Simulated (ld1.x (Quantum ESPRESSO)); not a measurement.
# radium (Ra): ultrasoft pseudisation with PBE, scalar-relativistic reference atom.

```
Element                 : radium (Ra)
Generator               : ld1.x (Quantum ESPRESSO) 7.5
Type                    : ultrasoft
Functional              : PBE
Relativity              : scalar-relativistic
Frozen core             : [Xe] 4f14 5d10 6s2
Valence charge          : 8
Reference configuration : 6p6 6d0 7s2 7p0
Partial waves           : 7s (bound): rcut 2.65, rcutus 3.50 bohr; 7s channel at 0.05 Ry: rcut 2.65, rcutus 3.50 bohr; 6p (bound): rcut 3.25, rcutus 4.30 bohr; 7p (bound, empty): rcut 3.25, rcutus 4.30 bohr; 6d (bound, empty): rcut 3.40, rcutus 3.65 bohr; 6d channel at 0.45 Ry: rcut 3.40, rcutus 3.65 bohr
Local potential         : all-electron potential smoothed inside 2.85 bohr (lloc = -2)
Core correction         : none
Augmentation charge     : built from norm-conserving waves at rcut, not smoothed further
```

(1) Is a potential produced?

Answers

(1) No. ld1.x (Quantum ESPRESSO) 7.5 stopped with "run_pseudo: Errors in PS-KS equation": the pseudo-atom solver did not find the valence states with the expected number of nodes, which is the usual sign of a ghost state. Before that it printed "Warning: n=1, l=0 expected 0 nodes, found 1".

The calculation behind this lasted 1.1 s of wall time on one thread (processor not recorded).
